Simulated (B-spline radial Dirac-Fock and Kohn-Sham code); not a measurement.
## Magnetic form factor of the 4d shell of Es⁵⁴⁺

System: the Es⁵⁴⁺ ion, [Kr] 4d9.

Input file task.json (cfg lists n, l and occupation; rrms is the nuclear radius in fm):

```json
{"items": [{
  "Z": 99,
  "q": 54,
  "cfg": [[1, 0, 2], [2, 0, 2], [2, 1, 6], [3, 0, 2], [3, 1, 6], [3, 2, 10], [4, 0, 2], [4, 1, 6], [4, 2, 9]],
  "A": 252,
  "rrms": 5.8505,
  "do": ["scatter"],
  "s": [0.0, 0.05, 0.1, 0.15, 0.2, 0.25, 0.3, 0.35, 0.4, 0.45, 0.5, 0.6, 0.7, 0.8, 0.9, 1.0, 1.1, 1.2, 1.4, 1.6, 1.8, 2.0, 2.5, 3.0, 3.5, 4.0, 5.0, 6.0],
  "pz": [0, 0.1, 0.14, 0.2, 0.29, 0.42, 0.6, 0.86, 1.2, 1.8, 2.5, 3.6, 5.1, 7.3, 10.0, 15.0, 21.0, 31.0, 44.0, 63.0, 90.0],
  "hv_scatter": [1000, 8047.8, 20000, 30000, 50000, 200000, 500000, 1000000]
}]}
```

Run with: `python xray_run.py task.json out`

Method: relativistic Hartree-Fock (Dirac-Fock) wave functions, averaged over the configuration. Computed with a radial atomic solver. ⟨j_K⟩ is the integral of the 4d radial density with the spherical Bessel function j_K(4πsr), s = sin θ/λ.

```
s (Å⁻¹)    ⟨j0⟩    ⟨j2⟩    ⟨j4⟩
      0  1.0000  0.0000  0.0000
   0.05  0.9983  0.0007  0.0000
    0.1  0.9932  0.0027  0.0000
   0.15  0.9847  0.0061  0.0000
    0.2  0.9729  0.0108  0.0000
   0.25  0.9580  0.0167  0.0001
    0.3  0.9400  0.0237  0.0002
   0.35  0.9192  0.0318  0.0004
    0.4  0.8956  0.0409  0.0006
   0.45  0.8695  0.0508  0.0010
    0.5  0.8411  0.0615  0.0015
    0.6  0.7785  0.0845  0.0030
    0.7  0.7097  0.1088  0.0053
    0.8  0.6369  0.1332  0.0085
    0.9  0.5621  0.1568  0.0129
      1  0.4874  0.1785  0.0184
    1.1  0.4146  0.1975  0.0250
    1.2  0.3454  0.2131  0.0327
    1.4  0.2227  0.2323  0.0507
    1.6  0.1261  0.2348  0.0706
```

Radial moments of the shell: ⟨r²⟩ = 0.09289, ⟨r⁴⟩ = 0.01263, ⟨r⁶⟩ = 0.002256 in powers of bohr.
